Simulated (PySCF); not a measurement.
Species: C5H7FNP.
Geometry (GFN2-xTB, Å), atoms numbered from 1 in this order:
```
atom  x, y, z in Å
C1    -1.920   -0.247    0.542
C2    -1.012   -0.326   -0.684
N3     0.325    0.121   -0.373
C4     0.716    1.410   -0.454
P5     2.324    1.715    0.069
C6     2.428   -0.010    0.418
F7     3.521   -0.621    0.915
C8     1.284   -0.694    0.127
H9    -2.919   -0.589    0.286
H10   -1.532   -0.870    1.344
H11   -1.982    0.778    0.900
H12   -1.410    0.304   -1.484
H13   -0.960   -1.356   -1.045
H14    0.023    2.139   -0.834
H15    1.109   -1.747    0.249
```

Computed at PBE0/pcSseg-1 (PySCF, non-relativistic), with Q(14N) = 0.02044 b: N3, 14N (I = 1): χzz = -2.687 MHz, η = 0.181.

(1) Where would the pure quadrupole (NQR) lines of 14N at N3 fall for the rigid, isolated species?

Answers

(1) From ν± = (3/4)|χ|(1 ± η/3) and ν0 = |χ|η/2: ν+ 2.137 MHz, ν− 1.893 MHz, ν0 0.243 MHz (pyrrole-type nitrogen).

In a crystal, neighbours and librations shift these lines. GFN2-xTB bond lengths can be off by several hundredths of an ångström, more for odd bonds, and the gradients follow them. These gradients aren't converged with respect to the basis.

One conformer stands for the species.

The PBE0/pcSseg-1 NMR shielding run behind this (15 atoms in its input) took 46 s (wall time) on one thread (processor not recorded).
